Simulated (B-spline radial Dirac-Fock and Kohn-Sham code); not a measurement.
## Scattering functions of Hf⁵⁴⁺

System: hafnium as Hf⁵⁴⁺, configuration [Ne] 3s2 3p6.

Level of theory: Dirac-Fock orbitals of the configuration average with a finite nucleus; a radial B-spline solver. f₀ is the Fourier transform of the spherical electron density, S the Waller-Hartree incoherent function, and s = sin θ/λ.

```
s (Å⁻¹)      f₀       S
      0  18.000   0.000
   0.09  17.977   0.026
   0.11  17.965   0.039
   0.14  17.944   0.062
   0.17  17.917   0.092
   0.21  17.874   0.140
   0.25  17.821   0.197
   0.31  17.726   0.301
   0.38  17.591   0.449
   0.46  17.406   0.649
   0.56  17.131   0.942
   0.69  16.707   1.385
   0.84  16.136   1.966
   1.02  15.361   2.728
   1.24  14.321   3.704
   1.52  12.937   4.936
   1.85  11.347   6.283
   2.26   9.606   7.736
   2.75   8.000   9.156
   3.36   6.673  10.527
    4.1   5.692  11.776
      5   4.833  12.943
    6.1   3.865  14.065
```

f₀ starts at the number of electrons, 18, and has fallen to half at s ≈ 2.44 Å⁻¹. The sum of ⟨r²⟩ over the electrons is 0.3911 bohr².

Values without a named source are computed, but for edge energies of neutral atoms, which are taken from tables.
